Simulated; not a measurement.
Values are calculated unless marked as measured or tabulated.
Ionisation of Pa, [Rn] 5f2 6d1 7s2, to Pa+, [Rn] 5f2 7s2, under several functionals. Non-relativistic Kohn-Sham, spin-polarised, spherical densities, point nucleus; open shells are filled with parallel spins first (spin-orbit coupling, left out, can overturn this in heavy ions); a radial shooting solver on a logarithmic mesh with Libxc functionals.

functional,E(Pa) (hartree),Exc (hartree),IE (eV),-e(HOMO) (eV),<r> HOMO (bohr),IE error (eV)
exchange-only r2SCAN,-25006.0341,-422.2737,6.439,2.566,5.327,+0.549
RPBE,-25011.6322,-427.9138,7.207,3.160,4.896,+1.317
"LDA (Slater exchange, VWN5 correlation)",-25001.3202,-417.5288,7.376,3.347,4.779,+1.486
BLYP,-25012.1369,-428.4119,7.012,3.096,4.821,+1.122
exchange-only PBE,-25005.5412,-421.7581,6.446,2.571,5.058,+0.556
"LDA (Slater exchange, Perdew-Zunger correlation)",-25001.2937,-417.5020,7.362,3.370,4.769,+1.472
"LDA (Slater exchange, Perdew-Wang correlation)",-25001.2830,-417.4912,7.372,3.354,4.777,+1.482
B86b exchange with PBE correlation,-25012.5695,-428.8576,7.257,3.231,4.828,+1.367
Tao-Mo meta-GGA,-25008.9704,-425.2227,7.224,3.178,4.926,+1.334
HCTH/407,-25026.8744,-443.5826,7.420,3.168,4.975,+1.530
AM05,-25001.4722,-417.6844,7.231,3.159,4.860,+1.341

NIST Atomic Spectra Database: 5.9 eV (semi-empirical). Closest: exchange-only r2SCAN. The Delta-SCF values span 0.98 eV, the total energies 25.59 hartree. The highest occupied level is 7s. Relativity is left out here, which matters for elements this heavy. Open shells are spherical and high-spin; term and fine-structure splittings are not resolved.

Cost: 22 timed runs behind this took 0.23 to 0.28 s of wall time each (median 0.25 s), on one thread (processor not recorded).
